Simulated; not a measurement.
# Nudged elastic band run: BCl$_{2}$H$_{3}$O

input.yaml

```yaml
crystal:
  periodic: [false, false, false]
  atoms:
    - { symbol: B, position_ang: [-0.104825, -0.814856, -0.180886] }
    - { symbol: O, position_ang: [0.002996, -0.098336, 0.949719] }
    - { symbol: H, position_ang: [-0.84896, 0.135471, 1.344125] }
    - { symbol: Cl, position_ang: [1.364465, -1.321987, -1.003741] }
    - { symbol: Cl, position_ang: [-1.693711, -1.251564, -0.845868] }
    - { symbol: H, position_ang: [0.399629, 3.135194, 1.889674] }
    - { symbol: H, position_ang: [0.547407, 2.434078, 1.632576] }
basis:
  gaussian: { orbitals: def2-SVP }
hamiltonian:
  xc: b3lyp
neb:
  order_check: false
  images: 7
  f_tol: 0.05
  max_iterations: 31
  final_atoms:
    - { symbol: B, position_ang: [0.11058852, 0.53962334, -0.08174872] }
    - { symbol: O, position_ang: [-0.07945795, 0.55407621, 1.57898196] }
    - { symbol: H, position_ang: [0.43077167, -0.21450249, 1.90094656] }
    - { symbol: Cl, position_ang: [1.29531947, -0.84588538, -0.3144605] }
    - { symbol: Cl, position_ang: [-1.60356407, 0.20821544, -0.6576784] }
    - { symbol: H, position_ang: [0.53733207, 1.62066744, -0.3713333] }
    - { symbol: H, position_ang: [-1.02398871, 0.35580544, 1.73089139] }
  initial_path:
    images:
      - { positions_ang: [[-0.104825, -0.814856, -0.180886], [0.002996, -0.098336, 0.949719], [-0.84896, 0.135471, 1.344125], [1.364465, -1.321987, -1.003741], [-1.693711, -1.251564, -0.845868], [0.399629, 3.135194, 1.889674], [0.547407, 2.434078, 1.632576]] }
      - { positions_ang: [[-0.07481696, -0.64008877, -0.11338154], [-0.00949564, -0.00176248, 1.16255613], [-0.87951425, 0.12530971, 1.54799706], [1.43778299, -1.07529153, -0.94169927], [-1.66068628, -1.01943656, -0.85324274], [0.3829706, 2.6843539, 1.47781933], [0.47076055, 2.14491573, 1.50555003]] }
      - { positions_ang: [[-0.04480893, -0.46532153, -0.04587707], [-0.02198729, 0.09481105, 1.37539327], [-0.9100685, 0.11514841, 1.75186911], [1.51110098, -0.82859606, -0.87965755], [-1.62766156, -0.78730911, -0.86061748], [0.36631219, 2.2335138, 1.06596466], [0.3941141, 1.85575345, 1.37852406]] }
      - { positions_ang: [[-0.01480089, -0.2905543, 0.02162739], [-0.03447893, 0.19138457, 1.5882304], [-0.94062275, 0.10498712, 1.95574117], [1.58441898, -0.5819006, -0.81761582], [-1.59463684, -0.55518167, -0.86799222], [0.34965379, 1.78267369, 0.65410998], [0.31746765, 1.56659118, 1.2514981]] }
      - { positions_ang: [[0.01520715, -0.11578706, 0.08913185], [-0.04697057, 0.28795809, 1.80106753], [-0.97117701, 0.09482582, 2.15961323], [1.65773697, -0.33520513, -0.7555741], [-1.56161212, -0.32305423, -0.87536695], [0.33299539, 1.33183359, 0.24225531], [0.2408212, 1.27742891, 1.12447213]] }
      - { positions_ang: [[0.03905249, 0.04806554, 0.04641171], [-0.05509242, 0.35448762, 1.74554614], [-0.62068984, 0.01749374, 2.09494656], [1.56713259, -0.46287519, -0.6452957], [-1.57210011, -0.19023681, -0.82094482], [0.38407956, 1.40404205, 0.08885816], [-0.07538128, 1.04702304, 1.27607695]] }
      - { positions_ang: [[0.06289784, 0.21191814, 0.00369156], [-0.06321426, 0.42101715, 1.69002475], [-0.27020267, -0.05983833, 2.0302799], [1.47652822, -0.59054525, -0.5350173], [-1.58258809, -0.05741939, -0.76652268], [0.43516373, 1.47625051, -0.06453899], [-0.39158376, 0.81661717, 1.42768176]] }
      - { positions_ang: [[0.08674318, 0.37577074, -0.03902858], [-0.0713361, 0.48754668, 1.63450335], [0.0802845, -0.13717041, 1.96561323], [1.38592384, -0.71821531, -0.4247389], [-1.59307608, 0.07539802, -0.71210054], [0.4862479, 1.54845898, -0.21793614], [-0.70778623, 0.58621131, 1.57928658]] }
      - { positions_ang: [[0.11058852, 0.53962334, -0.08174872], [-0.07945795, 0.55407621, 1.57898196], [0.43077167, -0.21450249, 1.90094656], [1.29531947, -0.84588538, -0.3144605], [-1.60356407, 0.20821544, -0.6576784], [0.53733207, 1.62066744, -0.3713333], [-1.02398871, 0.35580544, 1.73089139]] }
```

Command:

```bash
$ dft run input.yaml --threads 1 --pin off --max-ram 2048MiB --backend cpu --events-out ev --progress --plain --runs-dir out
```

Output, in part (warnings, iteration lines, the closing report on the highest movable image, with atoms numbered from 0):

```
NEB end point (image 0): max|allowed force component| = 2.740e-2 eV/Å (the criterion of neb.relax_end_points is 1.000e-2)
NEB end point (image 8): max|allowed force component| = 1.750e-2 eV/Å (the criterion of neb.relax_end_points is 1.000e-2)
NEB iter   1: max|band force component| = 7.670e1 eV/Å  barrier→ = 21.3663 eV  barrier← = 20.5709 eV  Δτ_max = 0.2000 Å  (230 SCF iters)
NEB iter   2: max|band force component| = 4.625e1 eV/Å  barrier→ = 10.2803 eV  barrier← = 9.4850 eV  Δτ_max = 0.2000 Å  (215 SCF iters)
NEB iter   3: max|band force component| = 1.599e1 eV/Å  barrier→ = 3.5570 eV  barrier← = 2.7616 eV  Δτ_max = 0.1997 Å  (215 SCF iters)
NEB iter   4: max|band force component| = 8.980e0 eV/Å  barrier→ = 2.0566 eV  barrier← = 1.2612 eV  Δτ_max = 0.2000 Å  (192 SCF iters)
NEB iter   5: max|band force component| = 3.037e0 eV/Å  barrier→ = 1.4725 eV  barrier← = 0.6772 eV  Δτ_max = 0.2000 Å  (204 SCF iters)
NEB iter   6: max|band force component| = 3.490e0 eV/Å  barrier→ = 1.5220 eV  barrier← = 0.7267 eV  Δτ_max = 0.0999 Å  (199 SCF iters)
NEB iter   7: max|band force component| = 8.749e-1 eV/Å  barrier→ = 1.4688 eV  barrier← = 0.6734 eV  Δτ_max = 0.1580 Å  (200 SCF iters)
NEB iter   8: max|band force component| = 1.472e0 eV/Å  barrier→ = 1.2311 eV  barrier← = 0.4358 eV  Δτ_max = 0.0794 Å  (194 SCF iters)
NEB iter   9: max|band force component| = 7.610e-1 eV/Å  barrier→ = 1.2244 eV  barrier← = 0.4290 eV  Δτ_max = 0.0625 Å  (196 SCF iters)
NEB iter  10: max|band force component| = 1.018e0 eV/Å  barrier→ = 1.2184 eV  barrier← = 0.4230 eV  CI = image 5  Δτ_max = 0.0842 Å  (199 SCF iters)
NEB iter  11: max|band force component| = 1.845e0 eV/Å  barrier→ = 1.3773 eV  barrier← = 0.5819 eV  CI = image 5  Δτ_max = 0.0847 Å  (197 SCF iters)
NEB iter  12: max|band force component| = 1.848e0 eV/Å  barrier→ = 1.5430 eV  barrier← = 0.7476 eV  CI = image 5  Δτ_max = 0.1706 Å  (195 SCF iters)
NEB iter  13: max|band force component| = 1.290e0 eV/Å  barrier→ = 1.8616 eV  barrier← = 1.0662 eV  CI = image 5  Δτ_max = 0.2000 Å  (202 SCF iters)
NEB iter  14: max|band force component| = 1.383e0 eV/Å  barrier→ = 2.1420 eV  barrier← = 1.3467 eV  CI = image 5  Δτ_max = 0.0916 Å  (194 SCF iters)
NEB iter  15: max|band force component| = 1.845e0 eV/Å  barrier→ = 2.1251 eV  barrier← = 1.3298 eV  CI = image 5  Δτ_max = 0.0445 Å  (189 SCF iters)
NEB iter  16: max|band force component| = 1.251e0 eV/Å  barrier→ = 2.0722 eV  barrier← = 1.2769 eV  CI = image 5  Δτ_max = 0.0667 Å  (178 SCF iters)
NEB iter  17: max|band force component| = 4.544e-1 eV/Å  barrier→ = 2.0445 eV  barrier← = 1.2492 eV  CI = image 5  Δτ_max = 0.0910 Å  (184 SCF iters)
NEB iter  18: max|band force component| = 2.751e0 eV/Å  barrier→ = 2.0337 eV  barrier← = 1.2384 eV  CI = image 5  Δτ_max = 0.0448 Å  (191 SCF iters)
NEB iter  19: max|band force component| = 1.010e0 eV/Å  barrier→ = 2.0322 eV  barrier← = 1.2369 eV  CI = image 5  Δτ_max = 0.0700 Å  (185 SCF iters)
NEB iter  20: max|band force component| = 1.837e-1 eV/Å  barrier→ = 2.0317 eV  barrier← = 1.2363 eV  CI = image 5  Δτ_max = 0.0303 Å  (177 SCF iters)
NEB iter  21: max|band force component| = 6.864e-2 eV/Å  barrier→ = 2.0313 eV  barrier← = 1.2359 eV  CI = image 5  Δτ_max = 0.0189 Å  (173 SCF iters)
NEB iter  22: max|band force component| = 3.006e-2 eV/Å  barrier→ = 2.0311 eV  barrier← = 1.2357 eV  CI = image 5  Δτ_max = 0.0000 Å  (340 SCF iters)
Total energy: -27809.56920882 eV, -1021.9828184211 hartree
Atom 0 at     0.086777     0.170588     0.134258 Å, force     0.004811     0.013253     0.021046 eV/Å
Atom 1 at     0.042200     0.124894     1.671793 Å, force    -0.007219     0.024487    -0.017911 eV/Å
Atom 2 at    -0.863710    -0.071935     1.961770 Å, force    -0.001902    -0.012468     0.008206 eV/Å
Atom 3 at     1.570356    -0.553988    -0.554735 Å, force     0.001774    -0.000100    -0.000586 eV/Å
Atom 4 at    -1.508755    -0.232845    -0.613623 Å, force    -0.008577    -0.003343    -0.004322 eV/Å
Atom 5 at     0.226918     1.528199     0.095941 Å, force     0.001908     0.001349     0.004316 eV/Å
Atom 6 at     0.113215     1.253087     1.090194 Å, force     0.009205    -0.023179    -0.010749 eV/Å
Dipole moment:    -0.276332     0.310789     0.442700 e Å
```

The run converged. Neighbouring images differ by up to 1.6 eV, so the band resolves the path poorly. A vibrational analysis at the climbing image gives one clearly imaginary mode, 1434i cm⁻¹: a first-order saddle point. The orbitals stay closed-shell, which can raise the energy where a bond breaks towards radicals; this wasn't checked here.

Final band (atoms are numbered from 1 in the order of the input):

| image | path coordinate (Å) | energy (kcal/mol) | H6–H7 (Å) | B1–H6 (Å) | O2–H7 (Å) |
| --- | --- | --- | --- | --- | --- |
| 0 | 0.00 | 0.0 | 0.76 | 4.49 | 2.68 |
| 1 | 0.84 | 0.1 | 0.76 | 4.12 | 2.69 |
| 2 | 1.68 | 0.4 | 0.76 | 3.62 | 2.76 |
| 3 | 2.53 | 1.1 | 0.76 | 2.92 | 2.71 |
| 4 | 3.37 | 9.5 | 0.76 | 2.16 | 2.06 |
| 5 | 4.21 | 46.8 | 1.04 | 1.37 | 1.27 |
| 6 | 5.22 | 20.6 | 2.23 | 1.21 | 0.97 |
| 7 | 6.24 | 19.7 | 2.53 | 1.20 | 0.97 |
| 8 | 7.25 | 18.3 | 2.91 | 1.20 | 0.98 |

Run time: 13 min on 1 thread of Intel(R) Xeon(R) Platinum 8175M CPU @ 2.50GHz (Skylake/Cascade Lake), on a shared host, peak memory 0.18 GiB.
